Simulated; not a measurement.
Bh, 107 electrons, occupied as [Rn] 5f14 6d5 7s2.

Method: scalar-relativistic Kohn-Sham, r2SCAN, spin-unpolarised, spherical densities, finite nucleus; meta-GGA in the generalised Kohn-Sham scheme; Fermi nuclear charge, rms radius 5.97 fm (estimated from 0.836 A^(1/3) + 0.57 fm); computed with a radial shooting solver on a logarithmic mesh with Libxc functionals.

Energy parts (hartree):
part                        energy
total                  -41485.0053
kinetic                 52915.4443
electron-nucleus      -108780.0914
Hartree                 15004.5878
exchange-correlation     -624.9459

Orbitals (lengths in bohr, moments of r in powers of bohr; <r^-3> diverges for s and p1/2):
[
 {"orbital": "1s", "occ.": "2", "eigenvalue (hartree)": "-6248.749", "<r^2>": "0.0001649", "<r^-3>": "-"},
 {"orbital": "2s", "occ.": "2", "eigenvalue (hartree)": "-1245.587", "<r^2>": "0.002411", "<r^-3>": "-"},
 {"orbital": "2p", "occ.": "6", "eigenvalue (hartree)": "-965.2298", "<r^2>": "0.002397", "<r^-3>": "93310"},
 {"orbital": "3s", "occ.": "2", "eigenvalue (hartree)": "-329.9800", "<r^2>": "0.01558", "<r^-3>": "-"},
 {"orbital": "3p", "occ.": "6", "eigenvalue (hartree)": "-254.4399", "<r^2>": "0.01807", "<r^-3>": "24110"},
 {"orbital": "3d", "occ.": "10", "eigenvalue (hartree)": "-203.8458", "<r^2>": "0.01534", "<r^-3>": "2256"},
 {"orbital": "4s", "occ.": "2", "eigenvalue (hartree)": "-91.91504", "<r^2>": "0.06988", "<r^-3>": "-"},
 {"orbital": "4p", "occ.": "6", "eigenvalue (hartree)": "-67.36729", "<r^2>": "0.08609", "<r^-3>": "6859"},
 {"orbital": "4d", "occ.": "10", "eigenvalue (hartree)": "-48.00034", "<r^2>": "0.09296", "<r^-3>": "601.7"},
 {"orbital": "4f", "occ.": "14", "eigenvalue (hartree)": "-29.36034", "<r^2>": "0.08551", "<r^-3>": "140.3"},
 {"orbital": "5s", "occ.": "2", "eigenvalue (hartree)": "-22.57383", "<r^2>": "0.2775", "<r^-3>": "-"},
 {"orbital": "5p", "occ.": "6", "eigenvalue (hartree)": "-14.58871", "<r^2>": "0.3650", "<r^-3>": "1853"},
 {"orbital": "5d", "occ.": "10", "eigenvalue (hartree)": "-7.69899", "<r^2>": "0.4779", "<r^-3>": "141.3"},
 {"orbital": "5f", "occ.": "14", "eigenvalue (hartree)": "-1.35749", "<r^2>": "0.8129", "<r^-3>": "21.58"},
 {"orbital": "6s", "occ.": "2", "eigenvalue (hartree)": "-3.64532", "<r^2>": "1.245", "<r^-3>": "-"},
 {"orbital": "6p", "occ.": "6", "eigenvalue (hartree)": "-1.65055", "<r^2>": "2.001", "<r^-3>": "320.0"},
 {"orbital": "6d", "occ.": "5", "eigenvalue (hartree)": "-0.16465", "<r^2>": "5.787", "<r^-3>": "10.64"},
 {"orbital": "7s", "occ.": "2", "eigenvalue (hartree)": "-0.27570", "<r^2>": "9.390", "<r^-3>": "-"},
 {"orbital": "7p", "occ.": "0", "eigenvalue (hartree)": "-0.03097", "<r^2>": "29.14", "<r^-3>": "17.19"}
]

The highest occupied level is 6d at -4.480 eV. Summed over all electrons, <r^2> = 84.21 bohr^2, which gives a Langevin (diamagnetic) susceptibility term of -66.7 x 10^-6 cm^3/mol. The electron density at the nucleus is 2.566e+07 e/bohr^3 (large components only).

Timing: the calculation behind this took 0.18 s on one thread of Intel Xeon Platinum 8375C. The host was shared with other jobs.
